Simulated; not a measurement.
**Molecular dynamics of C2H9FSi**

Input file:

```yaml
crystal:
  periodic: [false, false, false]
  atoms:
    - { symbol: Si, position_ang: [-0.4968, 0.3312, 1.385] }
    - { symbol: C, position_ang: [0.7055, 0.1566, -0.4193] }
    - { symbol: C, position_ang: [0.1139, -0.9946, -1.2197] }
    - { symbol: H, position_ang: [0.0876, 1.2746, 2.3204] }
    - { symbol: H, position_ang: [-1.9086, 0.0878, 1.1472] }
    - { symbol: H, position_ang: [-0.0282, -0.9817, 1.901] }
    - { symbol: H, position_ang: [-0.1347, 1.2416, -0.1731] }
    - { symbol: F, position_ang: [-0.8998, 2.0049, 0.3596] }
    - { symbol: H, position_ang: [1.0774, 0.9121, -1.1314] }
    - { symbol: H, position_ang: [1.6027, -0.1623, 0.106] }
    - { symbol: H, position_ang: [-0.1549, -1.8226, -0.5677] }
    - { symbol: H, position_ang: [-0.7848, -0.6781, -1.7461] }
    - { symbol: H, position_ang: [0.8208, -1.3694, -1.9618] }
magnetization:
  spin_polarized: true
basis:
  gaussian: { orbitals: "6-31G" }
hamiltonian:
  xc: b3lyp
  dispersion: d4
md:
  timestep: 0.5
  n_steps: 150
  ensemble: nve
  temperature: 300.0
  initial_velocities: maxwell_boltzmann
  seed: 518148
```

Command:

```bash
$ dft run input.yaml --threads 1 --pin off --max-ram 2048MiB --backend cpu --events-out ev --progress --plain --runs-dir out
```

It starts from a rough guess of a transition structure, not a stationary point.

Output, in part (step lines, the closing report, with atoms numbered from 0):

```
md step     0: t =     0.00 fs  T =   300.0 K  F+E_penalty+E_count = -12811.70249752 eV  E_kin = 0.426558 eV  conserved = -12811.27593952 eV  (26 SCF iters)
[... lines left out ...]
Total energy: -12813.03165591 eV, -470.8702283700 hartree
Atom 0 at    -0.176146    -0.323011     1.799865 Å, force     1.753761    -0.116719    -1.379908 eV/Å
Atom 1 at     0.798896    -0.355765     0.001150 Å, force    -0.706188    -0.008881    -0.155477 eV/Å
Atom 2 at     0.043289    -0.845118    -1.287624 Å, force    -0.315130    -0.624167     0.253520 eV/Å
Atom 3 at     0.228257     0.848736     2.670860 Å, force    -0.033629    -0.188496    -0.120643 eV/Å
Atom 4 at    -1.611843    -0.320636     1.614394 Å, force    -1.106323     0.086159    -0.101215 eV/Å
Atom 5 at     0.234787    -1.637072     2.423545 Å, force    -0.140779     0.206909     0.183127 eV/Å
Atom 6 at    -1.656804     2.570415    -0.016020 Å, force    -0.477995    -0.946897     0.785566 eV/Å
Atom 7 at    -1.337660     3.235075    -0.574267 Å, force     0.495373     0.869280    -0.750433 eV/Å
Atom 8 at     1.322654     0.581163    -0.251636 Å, force    -0.176382    -0.109133     0.524823 eV/Å
Atom 9 at     1.532731    -1.139490     0.170676 Å, force     0.621166     0.134220     0.216436 eV/Å
Atom 10 at    -0.015616    -1.956757    -1.259964 Å, force    -0.029188     0.474025    -0.093439 eV/Å
Atom 11 at    -0.998078    -0.501251    -1.397948 Å, force     0.260404     0.228855     0.126461 eV/Å
Atom 12 at     0.588231    -0.577315    -2.217810 Å, force    -0.145091    -0.005154     0.511182 eV/Å
Dipole moment:    -0.071656    -0.331607     0.172979 e Å
```

The steps, from the saved trajectory:

```tsv
time (fs)	T (K)	potential energy less start (eV)	conserved less start (meV/atom)
0.0	300	0.000	0.00
2.5	258	0.062	0.11
5.0	282	0.026	0.04
7.5	304	-0.004	0.12
10.0	465	-0.235	0.01
12.5	528	-0.324	0.04
15.0	562	-0.371	0.06
17.5	658	-0.509	0.05
20.0	774	-0.672	0.09
22.5	914	-0.873	-0.01
25.0	998	-0.990	0.11
27.5	1185	-1.258	-0.04
30.0	1225	-1.314	0.11
32.5	1321	-1.452	-0.05
35.0	1219	-1.305	0.11
37.5	1212	-1.296	0.03
40.0	1201	-1.279	0.08
42.5	1283	-1.397	0.03
45.0	1319	-1.448	0.04
47.5	1342	-1.481	0.07
50.0	1371	-1.522	0.03
52.5	1377	-1.530	0.08
55.0	1432	-1.610	-0.01
57.5	1371	-1.522	0.07
60.0	1317	-1.445	0.05
62.5	1298	-1.418	0.08
65.0	1351	-1.494	0.00
67.5	1265	-1.371	0.06
70.0	1204	-1.285	0.06
72.5	1193	-1.269	0.06
75.0	1235	-1.329	0.04
```

All steps were run. The conserved energy stayed within 0.13 meV per atom of its start (net change 0.044 meV per atom), so the integration is sound. The system heated up, since it started high on the potential surface and ran downhill. A run of 0.075 ps of so small a system gives no equilibrium averages. The orbitals stay closed-shell, which can raise the energy where a bond breaks towards radicals; this wasn't checked here. Limits of this set-up: no polarisation functions.

The step under study would form Si1–F8, C2–H7 and break Si1–C2, H7–F8. These pairs go: Si1–F8 2.00 → 4.43 Å, C2–H7 1.39 → 3.82 Å, Si1–C2 2.18 → 2.05 Å, H7–F8 1.20 → 0.92 Å. In the last frame they stand as before the step (other bonds may differ from the relaxed reactants and products). It ends as C2H8Si + FH. Pairs count as bonded within 1.25 times the sum of covalent radii (0.12 Å more for H–H).

Last frame:

```xyz
13
Properties=species:S:1:pos:R:3
Si -0.176 -0.323 1.800
C 0.799 -0.356 0.001
C 0.043 -0.845 -1.288
H 0.228 0.849 2.671
H -1.612 -0.321 1.614
H 0.235 -1.637 2.424
H -1.657 2.570 -0.016
F -1.338 3.235 -0.574
H 1.323 0.581 -0.252
H 1.533 -1.139 0.171
H -0.016 -1.957 -1.260
H -0.998 -0.501 -1.398
H 0.588 -0.577 -2.218
```

The run took 11 min on 1 thread of Arm Neoverse V1, with other jobs on the host, peak memory 0.18 GiB.
